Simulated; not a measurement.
Ionisation ladder of lead, from Pb53+ to Pb56+. Each ion is in the ground configuration listed by NIST, and IE = E(next ion) - E(this ion). All-electron calculation, scalar-relativistic Kohn-Sham, PBE, spin-unpolarised, spherical densities, finite nucleus; Fermi nuclear charge, rms radius 5.5012 fm. Program: a radial shooting solver on a logarithmic mesh with Libxc functionals.

species  configuration  IE, Delta-SCF (eV)  -e(HOMO) (eV)  HOMO  <r> HOMO (bohr)  IE, NIST (eV)       kind  error (eV)
Pb53+    [Ar] 3d10 4s1              3296.9         3264.2    4s            0.337           3282  semi-emp.       +14.8
Pb54+        [Ar] 3d10              5462.6         5391.8    3d            0.155           5414     theory       +48.6
Pb55+         [Ar] 3d9              5611.5         5539.9    3d            0.154           5555     theory       +56.5
Pb56+         [Ar] 3d8              5761.8         5689.6    3d            0.152           5703     theory       +58.8

Reference values: NIST Atomic Spectra Database (exp. = measured, semi-emp. = semi-empirical, theory = theoretical value adopted there). The ionisation energy per charge of the ion left behind rises most, in proportion, at Pb54+ ([Ar] 3d10), from 61.054 to 99.320 eV. Spin polarisation and multiplet splitting are left out, so open shells lie too high by an amount that depends on their filling. Spin-orbit splitting is averaged out at the scalar-relativistic level.

Beside tabulated values, note that spin-unpolarised runs miss the spin-polarisation part of the exchange energy of open shells, and scalar-relativistic runs lack spin-orbit coupling.

Run times: 5 timed runs behind this needed 0.08 to 4.1 s of wall time each (median 0.08 s), on one thread (processor not recorded).
